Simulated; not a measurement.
Reaction (ligand exchange at the Al–F bond): `[CH3][Al]([CH3])[F]` + `O=C/C=C\O` → `[CH3][Al-]1([CH3])[O]C=CC=[O+]1` + H–F

Isolated molecules relaxed with PBE0-D4/def2-TZVP; ΔE leaves out vibrations. CCSD(T)/CBS is the MP2 limit (def2-TZVPP, def2-QZVPP) plus CCSD(T) − MP2 in def2-TZVPP, frozen cores. This one scheme is used for every species. Functionals use def2-TZVPP. B3LYP here is the variant with VWN-RPA as its local correlation; programs differ in this. One conformer a species, not always the lowest.

**Question.** Is it downhill or uphill in electronic energy at CCSD(T)/CBS, and by how much? (Best estimate.)

**Answer.** Computed: Downhill: ΔE = -15.2 kcal/mol.

**Question.** What do these levels give: LDA (SPW92), PBE0-D4, BHLYP-D4, ωB97X-V, ωB97M-V, B3LYP, MP2/def2-SVP, CCSD(T)/def2-SVP, HF/def2-TZVPP, SCS-MP2/def2-TZVPP, HF/def2-QZVPP, HF/CBS(def2)? (An estimate is asked.)

**Answer.** The calculation gave: LDA (SPW92) -11.3, PBE0-D4 -14.9, BHLYP-D4 -17.9, ωB97X-V -14.5, ωB97M-V -14.6, B3LYP -10.5, MP2/def2-SVP -13.9, CCSD(T)/def2-SVP -14.2, HF/def2-TZVPP -17.3, SCS-MP2/def2-TZVPP -14.6, HF/def2-QZVPP -17.3, HF/CBS(def2) -17.3 kcal/mol.

Largest T1 diagnostic among the species: 0.018.

At CCSD(T), def2-SVP lies +1.0 kcal/mol from the extrapolated value and def2-TZVPP −0.0 kcal/mol. From PBE to PBE0 (25 % exact exchange), in def2-TZVPP and without D4, ΔE moves by −3.4 kcal/mol.

Wall-clock times of runs on species here (2 to 10 atoms): CCSD(T)/def2-QZVPP single point, 0.75 s; PBE0-D4/def2-TZVP vibrational analysis (3 runs), 1.2 s to 2.5 min each. They ran on 2 threads (processor not recorded). The program was a development build.
